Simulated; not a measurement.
Two structures of C2H4FI, singlet, reached by relaxing down either side of one saddle point (PBE0-D4/def2-TZVP). Energies are electronic, without zero-point energy. Basis: def2-TZVPP and def2-QZVPP; cores frozen in the correlated methods. Filled d shells of the heavier atoms are correlated. Core potentials replace the inner electrons of the atoms past krypton. The def2 sets are not built for correlating such inner shells, so the correlated values are less sure here. Extrapolation: Hartree–Fock as exp(−7.88 √X), correlation as X^−2.97. First:

I1  (-2.151, -0.992, 0.415)
C2  (-0.151, -0.590, -0.313)
F3  (-0.198, -0.479, -1.669)
H4  (0.407, -1.491, -0.062)
C5  (0.412, 0.657, 0.297)
H6  (1.417, 0.821, -0.102)
H7  (0.472, 0.556, 1.380)
H8  (-0.209, 1.520, 0.055)
(Å)

Second:

```tsv
atom	x (Å)	y (Å)	z (Å)
I1	-3.1388	0.5533	0.6504
C2	0.7385	-0.7187	-0.4098
F3	0.5513	-0.8513	-1.7216
H4	0.7905	-1.6770	0.0956
C5	0.8360	0.4620	0.1716
H6	0.7835	1.3803	-0.3994
H7	0.9950	0.5128	1.2398
H8	-1.5561	0.3386	0.3735
```

Question: Which bonds change from the first to the second?

Answer: C₂H₄FI (CC(F)I) → C₂H₃F (C=CF) + HI; bonds formed: I1–H8; bonds broken: I1–C2, C5–H8.

Question: Give the saddle point's structure and its height above each. (Judge from chemistry; the value comes from the calculation.)

Answer: By the calculation: 231.8 kJ/mol above the first and 137.5 kJ/mol above the second (CCSD(T) at an estimated basis limit (MP2 extrapolated from triple and quadruple zeta, plus CCSD(T) − MP2 in triple zeta)).
```
8
angstrom
I -2.6454 -0.1880 0.3872
C 0.3815 -0.6757 -0.3630
F 0.3829 -0.7982 -1.6453
H 0.2343 -1.6095 0.1692
C 0.5171 0.5841 0.2278
H 0.8714 1.3768 -0.4244
H 0.9249 0.5651 1.2357
H -0.6666 0.7455 0.4128
```

The T1 diagnostic stays at or below 0.029. The T1 diagnostic is large here, which may signal multireference character or strong orbital relaxation, so CCSD(T) is less sure.

For scale, one of the runs: CCSD(T)/def2-TZVPP, 199 basis functions (an equivalent command: `dft run in.yaml --threads 4`). Hardware: 4 CPU threads, shared host. Wall time 97 s; peak host memory 2.9 GiB.
